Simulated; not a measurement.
Values are calculated unless marked as measured or tabulated.
Correlation energies from several functionals, in hartree. Species: Cm3+ [Rn] 5f7; Tc [Kr] 4d5 5s2; Ag+ [Kr] 4d10; In2+ [Kr] 4d10 5s1; Tc [Kr] 4d5 5s2. Level of theory: non-relativistic Kohn-Sham, exchange-only PBE, spin-polarised, spherical densities, point nucleus (a radial shooting solver on a logarithmic mesh with Libxc functionals). Every spin shell is full or empty, so the densities are truly spherical. Functionals are evaluated on that one density, not self-consistently.

functional,Cm3+,Tc,Ag+,In2+,Tc
PW92,-10.020,-3.9336,-4.4087,-4.5645,-3.9336
VWN5,-10.060,-3.9516,-4.4282,-4.5849,-3.9516
PZ,-10.024,-3.9260,-4.4064,-4.5620,-3.9260
Chachiyo,-9.9106,-3.8745,-4.3495,-4.5047,-3.8745
PBEsol,-6.6615,-2.4407,-2.7764,-2.8712,-2.4407
P86,-6.6928,-2.4413,-2.7755,-2.8722,-2.4413
PW91,-6.3997,-2.3218,-2.6506,-2.7445,-2.3218
AM05,-9.4816,-3.6508,-4.1037,-4.2533,-3.6508
TPSS,-5.9699,-2.1444,-2.4554,-2.5392,-2.1444
revTPSS,-6.0129,-2.1751,-2.4847,-2.5679,-2.1751
SCAN,-6.0244,-2.1576,-2.4482,-2.5294,-2.1576
B95,-7.4807,-2.5921,-2.9783,-3.0974,-2.5921
Tao-Mo,-5.8589,-2.0600,-2.3685,-2.4526,-2.0600

Time and hardware: 5 timed runs behind this took 0.19 to 0.31 s of wall time each (median 0.2 s), on one thread of Arm Neoverse V2. The hosts were shared with other jobs, which can slow a run.
